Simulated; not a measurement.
Reactions of C3H9LiOSi, SMILES `[Li][O][Si](C)(C)C`.

Gas-phase electronic energies from the program, PBE0-D4/def2-TZVP geometries. CCSD(T)/CBS is the MP2 limit (def2-TZVPP, def2-QZVPP) plus CCSD(T) − MP2 in def2-TZVPP, frozen cores. This one scheme is used for every species, atoms too. Functionals use def2-TZVPP. No spin–orbit coupling; open shells (•) take unrestricted orbitals. Spin–orbit coupling would lower the free atoms: a little for C, O, Si. For Li, Se outer-core shells are correlated without core-valence functions, so the limit isn't a true one: a few kJ/mol of doubt a bond, and 10 to 20 or more in all where bonds break to atoms. Scalar relativity is left out up to krypton. One conformer a species, not always the lowest.

```json
{"reaction": "`[Li][O][Si](C)(C)C` + `c1ccccc1` → `[Li][c]1ccccc1` + `C[Si](C)(C)O`", "B2PLYP (kJ/mol)": "200", "ωB97X-V (kJ/mol)": "195"}
{"reaction": "`[Li][O][Si](C)(C)C` + H₂ → `C[SiH](C)C` + `[Li][OH]`", "B2PLYP (kJ/mol)": "115", "ωB97X-V (kJ/mol)": "114"}
{"reaction": "`[Li][O][Si](C)(C)C` + `OBF` → `C[Si](C)(C)OBF` + `[Li][OH]`", "B2PLYP (kJ/mol)": "30", "ωB97X-V (kJ/mol)": "26"}
{"reaction": "`[Li][O][Si](C)(C)C` + H–F → `[Li][F]` + `C[Si](C)(C)O`", "B2PLYP (kJ/mol)": "-38", "ωB97X-V (kJ/mol)": "-41"}
{"reaction": "`[Li][O][Si](C)(C)C` → 3 C• + 9 H• + Li• + O• + Si•", "B2PLYP (kJ/mol)": "5660", "ωB97X-V (kJ/mol)": "5722"}
{"reaction": "`[Li][O][Si](C)(C)C` + HCl → `C[Si](C)(C)Cl` + `[Li][OH]`", "B2PLYP (kJ/mol)": "22", "ωB97X-V (kJ/mol)": "18"}
{"reaction": "`[Li][O][Si](C)(C)C` + `Cl[Si](Cl)(Cl)[SeH]` → `C[Si](C)(C)[Se][Si](Cl)(Cl)Cl` + `[Li][OH]`", "B2PLYP (kJ/mol)": "60", "ωB97X-V (kJ/mol)": "48"}
{"reaction": "`[Li][O][Si](C)(C)C` + H–F → `C[Si](C)(C)F` + `[Li][OH]`", "B2PLYP (kJ/mol)": "-21", "ωB97X-V (kJ/mol)": "-21"}
{"reaction": "`[Li][O][Si](C)(C)C` + H₂S → `[Li][SH]` + `C[Si](C)(C)O`", "B2PLYP (kJ/mol)": "16", "ωB97X-V (kJ/mol)": "10"}
{"reaction": "`[Li][O][Si](C)(C)C` + H₂O → `[Li][OH]` + `C[Si](C)(C)O`", "B2PLYP (kJ/mol)": "33", "ωB97X-V (kJ/mol)": "32"}
```

Problem. Give the CCSD(T)/CBS values in the same order. (An estimate is asked.)

Solution. The calculation gave: 196, 120, 29, -31, 5735, 22, 45, -12, 12, 39 kJ/mol.

Largest T1 diagnostic: 0.013, for `[Li][F]`.

Wall-clock times of runs on species here (2 to 18 atoms): CCSD(T)/def2-QZVPP single point (9 runs), 0.15 to 80 s each on 2 threads; wB97X-V/def2-TZVPP single point (19 runs), 0.15 to 19 s each on 2 to 4 threads, plus one NVIDIA H100 GPU for 3 of the runs; PBE0-D4/def2-TZVP relaxation (19 runs), 0.15 to 89 s each on 2 to 4 threads, plus one NVIDIA H100 GPU for 4 of the runs; MP2/def2-QZVPP single point (10 runs), 5 to 41 s each on 2 to 4 threads, plus one NVIDIA H100 GPU for 4 of the runs. They ran on various AMD EPYC, Arm Neoverse and Intel Xeon processors (where recorded). Some hosts and some GPUs were shared with other jobs. The program was a development build.
